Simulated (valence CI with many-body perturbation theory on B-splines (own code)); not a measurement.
# Mt⁴⁵⁺: calculated level list

Method: relativistic CI+MBPT: four valence electrons over a frozen Dirac-Fock core [Kr] 4d10 4f14, a basis of 11 s, 11 p, 10 d, 8 f, 5 g, 2 h functions for each j, with the one-electron correlation potential Σ1 (screened to all orders), the two-electron term Σ2, the three-electron term Σ3, Breit, model QED; selected single and double excitations, second order for the rest, scaled by the run's own slope (own B-spline code, finite nucleus).

No measured spectrum was set against this ion. As an estimate, large intervals hold to a few tenths of a per cent, small ones and those within an open d or f shell to about a per cent. The list stops below the first excitations out of the core. The start configuration was taken from a lighter ion of the sequence.

Levels 1 to 5 of 5, with energies above the lowest level, (5s^2 5p1/2^2) J=0. "Leading %" is the weight of the configuration and term that name the level; weights of strongly mixed levels are sums over their largest components and can fall short. In the jj column 3d3/2^4 stands for four electrons in 3d with j = 3/2.

```json
{"No.": "1", "Configuration": "5s2 5p2", "Term": "3P", "J": "0", "E (eV)": "0.00", "Leading %": "68", "g": "", "Leading jj": "5s^2 5p1/2^2 (100 %)", "Second component": "32 % 5s2 5p2 1S"}
{"No.": "2", "Configuration": "5s2 5p2", "Term": "3P", "J": "1", "E (eV)": "220.59", "Leading %": "100", "g": "1.497", "Leading jj": "5s^2 5p1/2 5p3/2 (100 %)", "Second component": ""}
{"No.": "3", "Configuration": "5s2 5p2", "Term": "1D", "J": "2", "E (eV)": "223.95", "Leading %": "65", "g": "1.167", "Leading jj": "5s^2 5p1/2 5p3/2 (100 %)", "Second component": "34 % 5s2 5p2 3P"}
{"No.": "4", "Configuration": "5s 5p3", "Term": "3P°", "J": "2", "E (eV)": "325.79", "Leading %": "48", "g": "1.518", "Leading jj": "5s 5p1/2^2 5p3/2 (99 %)", "Second component": "25 % 5s 5p3 5S°"}
{"No.": "5", "Configuration": "5s 5p3", "Term": "3D°", "J": "1", "E (eV)": "337.13", "Leading %": "31", "g": "1.127", "Leading jj": "5s 5p1/2^2 5p3/2 (97 %)", "Second component": "30 % 5s 5p3 1P°"}
```

The ionisation energy to 5s2 5p 2P°_1/2 of the next ion comes out as 2046.4 eV. All 5 levels together are meant to be complete up to 351.70 eV.

The calculation behind this needed 52 s of wall time on one thread of AMD EPYC 9R45 (Zen 5). The host was shared, so the time is rough.
